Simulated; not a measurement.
Kinetic energies: the exact non-interacting value of the Kohn-Sham orbitals and orbital-free approximations, in hartree. Species: Mt4+ [Rn] 5f14 6d5; Sb4+ [Kr] 4d10 5s1. Method: non-relativistic Kohn-Sham, LDA (Slater exchange, Perdew-Wang correlation), spin-polarised, spherical densities, point nucleus; computed with a radial shooting solver on a logarithmic mesh with Libxc functionals. Every spin shell is full or empty, so the densities are truly spherical. Functionals are evaluated on that one density, not self-consistently.

[
 {"functional": "exact", "Mt4+": "38365.2", "Sb4+": "6303.56"},
 {"functional": "Thomas-Fermi", "Mt4+": "36767", "Sb4+": "5971.7"},
 {"functional": "von Weizsacker", "Mt4+": "12229", "Sb4+": "2602.1"},
 {"functional": "TF + vW", "Mt4+": "48996", "Sb4+": "8573.8"},
 {"functional": "TF + vW/9", "Mt4+": "38126", "Sb4+": "6260.8"},
 {"functional": "TF + vW/5", "Mt4+": "39213", "Sb4+": "6492.1"},
 {"functional": "LC94", "Mt4+": "38381", "Sb4+": "6307.7"},
 {"functional": "revAPBEK", "Mt4+": "38430", "Sb4+": "6322.0"},
 {"functional": "Thakkar", "Mt4+": "38037", "Sb4+": "6266.9"},
 {"functional": "Pearson", "Mt4+": "38079", "Sb4+": "6245.7"},
 {"functional": "DePristo-Kress", "Mt4+": "38289", "Sb4+": "6297.2"}
]

Of two timed runs behind this, the shorter took 0.29 s of wall time and the longer 0.49 s, on one thread (processor not recorded).
